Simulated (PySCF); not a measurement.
# Ionisation energy of Th⁴⁸⁺ by level of theory

Th⁴⁸⁺ [Kr] 4d6 (5D) → Th⁴⁹⁺ [Kr] 4d5 (6S), as a difference of total energies. Calculation: PySCF 2.14, in an uncontracted even-tempered set (18 s from 6.1 bohr⁻², ratio 2.5; 14 p from 8 bohr⁻², ratio 2.5; 8 d from 8 bohr⁻², ratio 2.5; 4 f from 36 bohr⁻², ratio 2.7; 3 g from 54 bohr⁻², ratio 2.7); scalar relativity by spin-free X2C-1e. The calculations carry no spin-orbit coupling.

```json
{"method": "UHF", "ionisation energy (eV)": "2679.5"}
{"method": "PW91", "ionisation energy (eV)": "2683.6"}
{"method": "revPBE", "ionisation energy (eV)": "2683.2"}
```

Spin-orbit coupling is strong in these open shells (close to jj coupling). The scalar numbers leave it out and a first-order estimate fails, so it can dominate the gap to the real levels.

Breit and QED terms and the two-electron picture change are absent.

For comparison: 2669 ± 4 eV (theoretical estimate listed by NIST; NIST Atomic Spectra Database, ionization energies).
